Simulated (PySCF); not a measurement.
Species: C8H6O2.
Structure used (PBE0-D3(BJ)/def2-SVP), in Å, numbered top down from 1:
```
atom  x, y, z in Å
C1     2.641   -0.228   -0.271
C2     2.274   -0.072    1.033
O3     0.932    0.023    1.134
C4     0.412   -0.071   -0.113
C5    -1.024    0.007   -0.243
C6    -1.795   -0.073   -1.453
C7    -3.096    0.049   -1.076
O8    -3.190    0.198    0.260
C9    -1.941    0.173    0.762
C10    1.427   -0.227   -1.022
H11    3.655   -0.331   -0.651
H12    2.831   -0.012    1.964
H13   -1.420   -0.206   -2.465
H14   -4.033    0.050   -1.628
H15   -1.840    0.282    1.838
H16    1.315   -0.330   -2.098
```

Definitions: NICS(0) = −σiso at the ring centroid; NICS(1) = −σiso and NICS(1)zz = −σzz at ±1 Å along the ring normal z. Level: GIAO KT3/pcSseg-1 (PySCF, non-relativistic, gas phase) on the PBE0-D3(BJ)/def2-SVP geometry, one conformer.

Ring bond lengths (Å): C1–C2 1.363, C2–O3 1.349, O3–C4 1.354, C4–C10 1.371, C10–C1 1.428; C5–C6 1.437, C6–C7 1.360, C7–O8 1.348, O8–C9 1.346, C9–C5 1.371.

**Question.** Give the NICS values of each ring in ppm.

**Answer.** 
```json
{"ring": "C1–C2–O3–C4–C10", "type": "5-membered ring with O; formal bonds all aromatic", "NICS(0)": "-11.4", "NICS(1), two faces": "-9.1 / -9.1", "NICS(1)zz, two faces": "-22.9 / -22.9", "rms pucker (Å)": "0.00", "centre to ring atoms, mean (Å)": "1.17"}
{"ring": "C5–C6–C7–O8–C9", "type": "5-membered ring with O; formal bonds all aromatic", "NICS(0)": "-11.8", "NICS(1), two faces": "-9.3 / -9.3", "NICS(1)zz, two faces": "-23.3 / -23.3", "rms pucker (Å)": "0.00", "centre to ring atoms, mean (Å)": "1.17"}
```

**Question.** What can be read from them?

**Answer.** 
- C1–C2–O3–C4–C10: mean NICS(1)zz -22.9 ppm, shielded. The ring is flat and has no four-coordinate atom; by the NICS criterion it is aromatic.
- C5–C6–C7–O8–C9: mean NICS(1)zz -23.3 ppm, shielded. The ring is flat and has no four-coordinate atom; by the NICS criterion it is aromatic.

**Question.** And the bond-length index? Use HOMA with the parameters of Krygowski (1993).

**Answer.** 
- C1–C2–O3–C4–C10: HOMA 0.39; the largest term is that of O3–C4, α(R − Ropt)² = 1.26.
- C5–C6–C7–O8–C9: HOMA 0.39; the largest term is that of C7–O8, α(R − Ropt)² = 1.08.

**Question.** What is the mean of the two in-plane components of NICS at the first NICS(1) probe listed for ring C1–C2–O3–C4–C10, 1 Å off the ring?

**Answer.** The isotropic value is a third of the trace: (3 × -9.1 − (-22.9))/2 = -2.2 ppm.

**Question.** How shielded are the nuclei of the rings and their hydrogens (means over atoms taken as equivalent)?

**Answer.** 
```json
{"atoms": "C1", "environment": "aromatic CH carbon", "σ isotropic (ppm)": "76.1", "principal values of the symmetric part, first atom (ppm)": "-0.7, 73.5, 155.7"}
{"atoms": "C2", "environment": "aromatic CH next to a ring oxygen", "σ isotropic (ppm)": "49.9", "principal values of the symmetric part, first atom (ppm)": "-17.7, 62.3, 105.2"}
{"atoms": "O3", "environment": "furan-type oxygen", "σ isotropic (ppm)": "49.3", "principal values of the symmetric part, first atom (ppm)": "-72.4, -13.8, 234.1"}
{"atoms": "C4", "environment": "substituted aromatic carbon", "σ isotropic (ppm)": "41.5", "principal values of the symmetric part, first atom (ppm)": "-17.2, 43.1, 98.6"}
{"atoms": "C5", "environment": "substituted aromatic carbon", "σ isotropic (ppm)": "69.3", "principal values of the symmetric part, first atom (ppm)": "6.4, 58.0, 143.7"}
{"atoms": "C6", "environment": "aromatic CH carbon", "σ isotropic (ppm)": "80.3", "principal values of the symmetric part, first atom (ppm)": "5.2, 82.1, 153.6"}
{"atoms": "C7", "environment": "aromatic CH next to a ring oxygen", "σ isotropic (ppm)": "47.6", "principal values of the symmetric part, first atom (ppm)": "-18.1, 55.7, 105.3"}
{"atoms": "O8", "environment": "furan-type oxygen", "σ isotropic (ppm)": "43.6", "principal values of the symmetric part, first atom (ppm)": "-86.0, -28.7, 245.5"}
{"atoms": "C9", "environment": "aromatic CH next to a ring oxygen", "σ isotropic (ppm)": "52.5", "principal values of the symmetric part, first atom (ppm)": "-3.6, 53.5, 107.5"}
{"atoms": "C10", "environment": "aromatic CH carbon", "σ isotropic (ppm)": "82.2", "principal values of the symmetric part, first atom (ppm)": "15.2, 75.5, 155.8"}
{"atoms": "H11", "environment": "aromatic hydrogen", "σ isotropic (ppm)": "24.96", "principal values of the symmetric part, first atom (ppm)": "23.0, 25.3, 26.6"}
{"atoms": "H12", "environment": "aromatic hydrogen", "σ isotropic (ppm)": "24.11", "principal values of the symmetric part, first atom (ppm)": "21.2, 24.9, 26.3"}
{"atoms": "H13", "environment": "aromatic hydrogen", "σ isotropic (ppm)": "24.83", "principal values of the symmetric part, first atom (ppm)": "21.9, 25.7, 27.0"}
{"atoms": "H14", "environment": "aromatic hydrogen", "σ isotropic (ppm)": "24.12", "principal values of the symmetric part, first atom (ppm)": "21.3, 24.9, 26.1"}
```

The list is cut; further classes of hydrogen are left out.

**Question.** How do the values depend on the level or the medium?

**Answer.** 
| level | NICS(0), C1–C2–O3–C4–C10 | mean NICS(1)zz, C1–C2–O3–C4–C10 | NICS(0), C5–C6–C7–O8–C9 | mean NICS(1)zz, C5–C6–C7–O8–C9 |
| --- | --- | --- | --- | --- |
| KT3/pcSseg-1, gas | -11.4 | -22.9 | -11.8 | -23.3 |
| PBE0/pcSseg-1, gas | -11.0 | -23.5 | -11.4 | -24.0 |
| PBE0/pcSseg-1, IEF-PCM dichloromethane | -10.7 | -23.6 | -11.2 | -24.0 |
| PBE0/pcSseg-1, IEF-PCM tetrahydrofuran | -10.8 | -23.6 | -11.2 | -24.0 |

The geometry is the same throughout; the continuum's cavity takes Bondi-type radii × 1.2.

Wall times with 16 atoms in the input: PBE0/pcSseg-1 NMR shielding (3 runs), 44 to 49 s each; KT3/pcSseg-1 NMR shielding, 58 s. They ran on one thread (processor not recorded). This isn't a like-for-like benchmark.
